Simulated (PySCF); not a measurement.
These 2 structures share the formula [C7H10NO]+ (charge +1). Theory: PBE0-D3(BJ)/def2-SVP geometry optimisation, gas phase (PySCF 2.14.0). One conformer each; no zero-point energy, no entropy. No frequencies were run at this level. Point groups hold within 0.08 Å.

Problem. Order them by energy at this level, lowest first, and give relative energies in kJ/mol.
A. `[CH2:1]=[CH:2][c:3]1[o:4][cH:5][cH:6][n+:7]1[CH2:8][CH3:9]` (charge +1) with C1–C2–C3–O4 1°, C6–N7–C8–C9 -91°
B. `[CH2:1]=[CH:2][CH2:3][c:4]1[cH:5][o:6][cH:7][n+:8]1[CH3:9]` (charge +1) with C1–C2–C3–C4 126°, C2–C3–C4–C5 109°

Solution. A (0.0), B (38.1).

```tsv
SMILES	E (Eh)	E rel (kJ/mol)	dipole about centre of mass (D)	point group	A, B, C (MHz)
C=Cc1occ[n+]1CC	-401.73277	0.0	1.00	C1	2191, 1576, 985.8
C=CCc1coc[n+]1C	-401.71825	38.1	2.83	C1	3223, 1178, 933.7
```

Problem. How do the relative energies change in single points at wB97X-D/def2-SVPD (no added dispersion term) on the same geometries?

Solution. 
```
         SMILES  PBE0-D3(BJ)/def2-SVP (kJ/mol)  wB97X-D/def2-SVPD (kJ/mol)  shift
C=Cc1occ[n+]1CC                            0.0                         0.0    0.0
C=CCc1coc[n+]1C                           38.1                        33.3   -4.8
```

Each column counts from its own lowest isomer. The order is unchanged; the largest shift is 4.8 kJ/mol.

Wall-clock times with 19 atoms in the input: TDDFT wB97X-D/def2-SVPD (2 runs), 77 to 86 s each; PBE0-D3(BJ)/def2-SVP geometry optimisation (2 runs), 1.7 min each. They ran on one thread of Arm Neoverse V1 (where recorded). Each time covers all that its run computed. Some hosts were shared with other jobs, which can slow a run.
